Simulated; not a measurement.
The numbers below are computed, except where a source is named.
All-electron atom: neutral copernicium in [Hg] 5f14 6p5.75 6d10 7s2 7p0.25 (fractional occupations, a model configuration). Code: a radial shooting solver on a logarithmic mesh with Libxc functionals. Model: scalar-relativistic Kohn-Sham, SCAN, spin-polarised, spherical densities, finite nucleus; open shells are filled with parallel spins first (spin-orbit coupling, left out, can overturn this in heavy ions); meta-GGA in the generalised Kohn-Sham scheme; Fermi nuclear charge, rms radius 6.07 fm (estimated from 0.836 A^(1/3) + 0.57 fm).

Unscreened Slater integrals over Kohn-Sham orbitals (cm^-1). They are taken over the spin-up orbitals.

integral,value
"F0(7p,7p)",45069
"F2(7p,7p)",22727
"F0(7p,6d)",58303
"F2(7p,6d)",17093
"G1(7p,6d)",8605.2
"G3(7p,6d)",6353.5
"F0(7p,7s)",55617
"G1(7p,7s)",24214
"F0(7p,6p)",59988
"F2(7p,6p)",10719
"G0(7p,6p)",1432.0
"G2(7p,6p)",1978.3
"F0(6d,6d)",115440
"F2(6d,6d)",60554
"F4(6d,6d)",40287
"F0(6d,7s)",92158
"G2(6d,7s)",31668
"F0(6d,6p)",134290
"F2(6d,6p)",65100
"G1(6d,6p)",72547
"G3(6d,6p)",45696
"F0(7s,7s)",80987
"F0(7s,6p)",99425
"G1(7s,6p)",10617
"F0(6p,6p)",169110
"F2(6p,6p)",93019

Derived for the open shells (J is the average intra-shell exchange parameter used in DFT+U). 6p: J = F2/5 = 18600 cm^-1. 7p: J = F2/5 = 4545 cm^-1.

Timing: the calculation behind this took 0.29 s of wall time on one thread (processor not recorded).
